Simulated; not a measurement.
Bi2+, 81 electrons, occupied as [Xe] 4f14 5d10 6s1 6p2 (not the ground configuration).

Method: Dirac Kohn-Sham, PBE, spin-unpolarised, spherical densities, point nucleus; open shells are shared between the two j in proportion to 2j + 1; computed with a radial shooting solver on a logarithmic mesh with Libxc functionals.

Energy parts (eV):
| part | energy |
|---|---|
| total | -587226.59 |
| kinetic | 686984.17 |
| electron-nucleus | -1487604.57 |
| Hartree | 224225.02 |
| exchange-correlation | -10831.21 |

Orbitals (lengths in bohr, moments of r in powers of bohr; <r^-3> diverges for s and p1/2):
| orbital | occ. | eigenvalue (eV) | <r^2> | <1/r> | <r^4> | <r^-3> | small-component weight |
|---|---|---|---|---|---|---|---|
| 1s1/2 | 2 | -90542.04 | 0.0003459 | 103.4 | 3.325e-07 | - | 1.01e-01 |
| 2s1/2 | 2 | -16268.65 | 0.005185 | 25.61 | 0.00004741 | - | 2.33e-02 |
| 2p1/2 | 2 | -15628.83 | 0.003643 | 25.54 | 0.00002789 | - | 2.34e-02 |
| 2p3/2 | 4 | -13308.62 | 0.004823 | 20.24 | 0.00004565 | 24410 | 2.05e-02 |
| 3s1/2 | 2 | -3941.146 | 0.03358 | 9.385 | 0.001709 | - | 7.84e-03 |
| 3p1/2 | 2 | -3652.630 | 0.03049 | 9.290 | 0.001478 | - | 7.79e-03 |
| 3p3/2 | 4 | -3133.111 | 0.03680 | 7.903 | 0.002122 | 5794 | 6.95e-03 |
| 3d3/2 | 4 | -2661.555 | 0.02802 | 7.803 | 0.001385 | 1019 | 6.84e-03 |
| 3d5/2 | 6 | -2551.451 | 0.02973 | 7.497 | 0.001543 | 826.8 | 6.61e-03 |
| 4s1/2 | 2 | -919.4681 | 0.1605 | 3.990 | 0.03711 | - | 2.72e-03 |
| 4p1/2 | 2 | -794.0938 | 0.1625 | 3.878 | 0.03902 | - | 2.62e-03 |
| 4p3/2 | 4 | -666.0650 | 0.1933 | 3.399 | 0.05504 | 1435 | 2.29e-03 |
| 4d3/2 | 4 | -462.5070 | 0.2000 | 3.204 | 0.06284 | 229.8 | 2.09e-03 |
| 4d5/2 | 6 | -438.6177 | 0.2105 | 3.097 | 0.06955 | 182.1 | 2.01e-03 |
| 5s1/2 | 2 | -176.6001 | 0.7746 | 1.669 | 0.8598 | - | 7.45e-04 |
| 4f5/2 | 6 | -174.4907 | 0.2291 | 2.766 | 0.1013 | 40.64 | 1.65e-03 |
| 4f7/2 | 8 | -169.0002 | 0.2355 | 2.725 | 0.1071 | 38.46 | 1.62e-03 |
| 5p1/2 | 2 | -133.1731 | 0.8826 | 1.548 | 1.146 | - | 6.57e-04 |
| 5p3/2 | 4 | -108.5068 | 1.069 | 1.372 | 1.691 | 272.6 | 5.54e-04 |
| 5d3/2 | 4 | -47.8923 | 1.655 | 1.097 | 4.505 | 30.05 | 3.68e-04 |
| 5d5/2 | 6 | -44.8459 | 1.770 | 1.057 | 5.178 | 23.24 | 3.46e-04 |
| 6s1/2 | 1 | -31.7203 | 4.725 | 0.6286 | 32.85 | - | 1.33e-04 |
| 6p1/2 | 0.666667 | -22.0884 | 6.513 | 0.5302 | 64.06 | - | 9.51e-05 |
| 6p3/2 | 1.33333 | -19.2710 | 7.956 | 0.4738 | 94.89 | 30.83 | 7.80e-05 |

The highest occupied level is 6p3/2 at -19.271 eV. The density falls to 0.001 e/bohr^3 at r = 4.09 bohr. Summed over all electrons, <r^2> = 51.85 bohr^2, which gives a Langevin (diamagnetic) susceptibility term of -41.1 x 10^-6 cm^3/mol.

Timing: the calculation behind this took 0.26 s of wall time on one thread (processor not recorded).
